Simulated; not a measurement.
`[Cl][GeH2][Br]`. Total charge 0; spin multiplicity 1.

Cartesian coordinates in Å:
```
Cl -1.943 -0.188 0.643
Ge 0.131 -0.030 0.136
Br 0.306 0.505 -2.087
H 0.731 1.113 0.955
H 0.775 -1.400 0.353
```

(1) What are the harmonic wavenumbers in cm⁻¹ at PBE0-D4/def2-TZVP (finite differences of forces, unscaled)? (Best estimate.)

(2) Is this a minimum?

(3) Give the ideal-gas thermochemistry at 298.15 K and 1 bar (rigid rotor, harmonic oscillator; point group Cs, symmetry number 1).

(4) And at 400, 500, 600, 800 and 1000 K?

Answers

(1) Computed: 124, 314, 433, 501, 638, 766, 849, 2188, 2203.

(2) Yes, all 9 modes are real.

(3) Zero-point energy 48.0 kJ/mol; H(298) − E = 62.8 kJ/mol; entropy 318.3 J/(mol·K), of which translation 174.3, rotation 116.1, vibration 27.9; G(298) − E = -32.1 kJ/mol.

(4) 
```
T (K)  H − E (kJ/mol)  S (J/mol/K)  G − E (kJ/mol)
  400            70.3        339.7           -65.6
  500            78.2        357.4          -100.5
  600            86.6        372.7          -137.0
  800           104.4        398.3          -214.2
 1000           123.3        419.3          -296.0
```

Wall times of runs on this molecule (5 atoms): PBE0-D4/def2-TZVP relaxation, 17 s; PBE0-D4/def2-TZVP vibrational analysis, 70 s. They ran on 2 threads (processor not recorded). The program was a development build.
